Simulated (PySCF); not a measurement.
Ground-state electric properties of a mixed set of molecules.

All values: wB97X-D/def2-SVPD (PySCF) at GFN2-xTB geometries, gas phase, one conformer each. Core orbitals are frozen in the response; Δα² is half the sum of the squared differences of the principal polarisabilities.

Question: Rank by polarisability anisotropy Δα, highest first.
A. `[CH3:1]/[N:2]=[CH:3]/[C:4]#[C:5][Si@@H:6]([CH3:7])[PH2:8]` with C5–Si6–P8–H 48° and -44°
B. `[CH3:1][C@@:2]1([C:3]#[N:4])[CH2:5][C@H:6]1[SiH2:7][PH2:8]` with C5–C6–Si7–P8 128°, C6–Si7–P8–H 154° and 61°
C. `[CH3:1][C@@:2]1([C:3]#[N:4])[CH2:5][C@@H:6]1[SiH2:7][PH2:8]` with C5–C6–Si7–P8 -145°, C6–Si7–P8–H 177° and 83°

Answer: A (12.35 Å³), B (3.94 Å³), C (2.66 Å³).

Question: Rank by HOMO–LUMO gap, lowest first.
A. `O[SiH](O)[SiH]1CC1`
B. `C[C@@]1(C#N)C[C@@H]1[SiH2]P`
C. `N(/C)=C\C#C[Si@H](P)C`

Answer: C (9.07 eV), A (9.88 eV), B (11.11 eV).

Question: Rank by mean static polarisability, lowest first.
A. `C[C@@]1(C#N)C[C@H]1[SiH2]P`
B. `O[SiH](O)[SiH]1CC1`
C. `C/N=C/C#C[Si@@H](C)P`

Answer: B (12.60 Å³), A (16.58 Å³), C (19.46 Å³).

All values together:

```tsv
SMILES	formula	μ (D)	HOMO (eV)	LUMO (eV)	α (Å³)	Δα (Å³)	electrons	α per electron (Å³)
C/N=C/C#C[Si@@H](C)P	C5H10NPSi	1.53	-8.92	0.15	19.46	12.35	76	0.256
C[C@@]1(C#N)C[C@H]1[SiH2]P	C5H10NPSi	4.10	-9.50	1.65	16.58	3.94	76	0.218
O[SiH](O)[SiH]1CC1	C2H8O2Si2	1.58	-8.63	1.25	12.60	4.16	64	0.197
C[C@@]1(C#N)C[C@@H]1[SiH2]P	C5H10NPSi	3.73	-9.32	1.78	16.43	2.66	76	0.216
```

Conformers: `[CH3:1]/[N:2]=[CH:3]/[C:4]#[C:5][Si@@H:6]([CH3:7])[PH2:8]` with C5–Si6–P8–H 48° and -44°; `[CH3:1][C@@:2]1([C:3]#[N:4])[CH2:5][C@H:6]1[SiH2:7][PH2:8]` with C5–C6–Si7–P8 128°, C6–Si7–P8–H 154° and 61°; `[OH:1][SiH:2]([OH:3])[SiH:4]1[CH2:5][CH2:6]1` with H–O1–Si2–O3 178°, O1–Si2–O3–H 40°, O1–Si2–Si4–C5 -156°; `[CH3:1][C@@:2]1([C:3]#[N:4])[CH2:5][C@@H:6]1[SiH2:7][PH2:8]` with C5–C6–Si7–P8 -145°, C6–Si7–P8–H 177° and 83°.

Cost: 4 timed runs behind this (TDDFT wB97X-D/def2-SVPD; inputs of 14 to 18 atoms) needed 59 s to 3.1 min of wall time each, on one thread of various Arm Neoverse and Intel Xeon processors. The hosts were shared, so the times are rough.
